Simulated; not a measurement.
# What each rung costs, and what it gives

Saddle point of C$_{2}$H$_{7}$BOS, closed shell (C₂H₇BOS ([CH3][O][B]([CH3])[SH]) → C₂H₅BO ([CH3][B]1[CH2][O]1) + H₂S; bonds formed: B1–C4, S2–H5; bonds broken: B1–S2, C4–H5), PBE0-D4/def2-TZVP structure:

```
12
angstrom
B -0.1492 0.0084 -0.2551
S 1.8172 -0.5370 -0.8590
O -0.5196 1.2889 -0.6374
C 0.0045 1.2905 0.6998
H 1.2107 0.1269 0.3906
C -0.9853 -1.3053 -0.0989
H 2.1115 0.6770 -1.3544
H -0.7432 1.4009 1.4847
H 0.8683 1.9446 0.8207
H -1.2349 -1.7241 -1.0779
H -0.4568 -2.0788 0.4644
H -1.9230 -1.0921 0.4226
```

Barriers are electronic and count from the start structure reached by relaxing down the imaginary mode.

Program: an electronic-structure code. Basis: as named in each row. Cores are frozen in the correlated methods. B3LYP uses VWN-RPA correlation. Extrapolation: Hartree–Fock as exp(−7.88 √X), correlation as X^−2.97.

Times are rough, for one single point on 8 threads of a shared host (Arm Neoverse V1).

The estimate by CCSD(T) at an estimated basis limit (MP2 extrapolated from triple and quadruple zeta, plus CCSD(T) − MP2 in triple zeta) is 72.58 kcal/mol.

```
      method       basis  time (s)  barrier (kcal/mol)  method less estimate
          HF      STO-3G   under 1              117.68                 45.10
      PBE-D4      STO-3G   under 1               79.66                  7.07
       SPW92    def2-SVP   under 1               58.04                -14.54
    B3LYP-D4       6-31G   under 1               86.74                 14.16
      PBE-D4    def2-SVP   under 1               61.38                -11.21
     PBE0-D4    def2-SVP   under 1               67.49                 -5.09
       SPW92  def2-TZVPP   under 1               58.14                -14.44
      PBE-D4  def2-TZVPP         1               61.22                -11.37
     BLYP-D4  def2-TZVPP         1               68.04                 -4.54
    B3LYP-D4  def2-TZVPP         2               72.35                 -0.23
    BHLYP-D4  def2-TZVPP         2               79.78                  7.20
     PBE0-D4  def2-TZVPP         2               66.93                 -5.65
CAM-B3LYP-D4  def2-TZVPP         2               75.01                  2.43
     wB97M-V    def2-SVP         2               71.42                 -1.17
   r2SCAN-D4  def2-TZVPP         3               66.11                 -6.47
     CCSD(T)    def2-SVP         3               74.45                  1.86
  r2SCAN0-D4  def2-TZVPP         3               69.98                 -2.61
      B2PLYP  def2-TZVPP         3               73.00                  0.42
  RPA on PBE  def2-TZVPP         3               71.35                 -1.24
    PBE-QIDH  def2-TZVPP         3               70.73                 -1.85
     wB97X-V  def2-TZVPP         4               72.77                  0.19
     wB97M-V  def2-TZVPP         5               71.55                 -1.03
      B97M-V  def2-TZVPP         6               69.43                 -3.15
         MP2  def2-QZVPP        14               69.62                 -2.96
     CCSD(T)  def2-TZVPP        92               72.50                 -0.08
```

All methods are single points on the PBE0-D4 structures.

The T1 diagnostic stays at or below 0.014.

Labels in which every atom is bracketed show which atoms are joined, not bond orders.
